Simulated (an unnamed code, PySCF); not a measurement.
Gas-phase reaction R1 + R2 → P1, each structure at its B3LYP-D3(BJ)/def2-TZVP stationary point, reached from a drawn start (curvature not checked).
P1, ClH9O4 (SMILES O.O.O.[Cl-].[OH3+]) (charge 0, multiplicity 1, Z-matrix in Å and degrees):
```
O
H 1 1.0278
H 1 1.0311 2 104.61
H 1 1.0363 2 103.52 3 -108.77
O 4 1.5165 1 164.55 2 62.50
H 5 0.9631 4 120.31 1 -124.06
H 5 0.9956 6 106.89 4 -112.89
O 3 1.5269 1 164.09 2 -66.48
H 8 0.9623 3 124.39 1 133.51
H 8 0.9963 9 107.55 3 116.16
O 2 1.5378 1 163.32 3 72.29
H 11 0.9623 2 124.47 1 -140.14
H 11 0.9980 12 107.51 2 -115.40
Cl 13 2.0555 11 159.59 12 135.34
```
R1, ClH7O3 (SMILES Cl.O.O.O) (charge 0, multiplicity 1, Z-matrix in Å and degrees):
```
O
H 1 0.9622
H 1 0.9852 2 106.52
O 3 1.7504 1 167.95 2 -117.51
H 4 0.9627 3 119.76 1 -121.17
H 4 0.9752 5 105.86 3 -118.77
H 1 1.6832 2 117.85 3 -116.86
O 7 0.9941 1 170.10 2 123.36
H 8 0.9633 7 107.01 1 111.72
H 8 1.5279 9 112.65 7 116.39
Cl 10 1.3710 7 147.33 8 179.51
```
R2: H2O (SMILES O), charge 0, multiplicity 1.

P less R. No zero-point or thermal terms. One arrangement of each flexible species, with no search for the lowest. No counterpoise correction.

Correlated levels freeze the cores.

Run with the unnamed code (Gaussian basis) for Hartree–Fock, density functionals and correlated methods; PySCF for the D3/D4 terms. All values are computed, each at the level named.

Question: One of these levels gives -15.12 kcal/mol for the reaction energy. Which one is it?
(A) PBE-D3(BJ)/def2-TZVPPD
(B) SCS-MP2/aug-cc-pV(D+d)Z
(C) B3LYP-D4/def2-TZVPPD
(D) SVWN5/def2-TZVPPD

Answer: A, PBE-D3(BJ)/def2-TZVPPD. The others give -27.68 (SVWN5/def2-TZVPPD), -12.46 (B3LYP-D4/def2-TZVPPD), -8.63 (SCS-MP2/aug-cc-pV(D+d)Z)

The unnamed code is an electronic-structure program.
